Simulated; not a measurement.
The input (input.yaml):

```yaml
crystal:
  periodic: [false, false, false]
  atoms:
    - { symbol: B, position_ang: [0.0, 0.0, 0.0] }
    - { symbol: "N", position_ang: [0.0, 0.0, 1.9] }
    - { symbol: H, position_ang: [-0.877, -0.2713, 2.43] }
    - { symbol: H, position_ang: [0.877, 0.2713, 2.43] }
    - { symbol: F, position_ang: [1.1431, 0.0, -0.66] }
    - { symbol: F, position_ang: [-1.1431, 0.0, -0.66] }
    - { symbol: O, position_ang: [-0.2139, 1.6086, 0.5392] }
    - { symbol: H, position_ang: [-1.1525, 1.9139, 0.3252] }
    - { symbol: H, position_ang: [-0.1432, 1.0772, 1.5734] }
basis:
  gaussian: { orbitals: def2-SVP }
hamiltonian:
  xc: cam_b3lyp
relax:
  f_tol: 0.15
  max_steps: 25
  restrain:
    - { distance: [0, 6], at: 2.61, k: 30.0 }
    - { distance: [8, 1], at: 2.26, k: 30.0 }
    - { distance: [0, 1], at: 1.55, k: 30.0 }
    - { distance: [8, 6], at: 1.01, k: 30.0 }
```

Run as:

```bash
$ dft run input.yaml --threads 4 --pin off --max-ram 5120MiB --backend cpu --events-out ev --progress --plain --runs-dir out
```

Hardware: 4 threads of Intel(R) Xeon(R) Platinum 8488C (Sapphire Rapids), on a shared host.

Problem. Roughly how long does this run take, and how much memory?

Solution. 11 s, with a peak of 0.21 GiB, for 9 ionic steps.
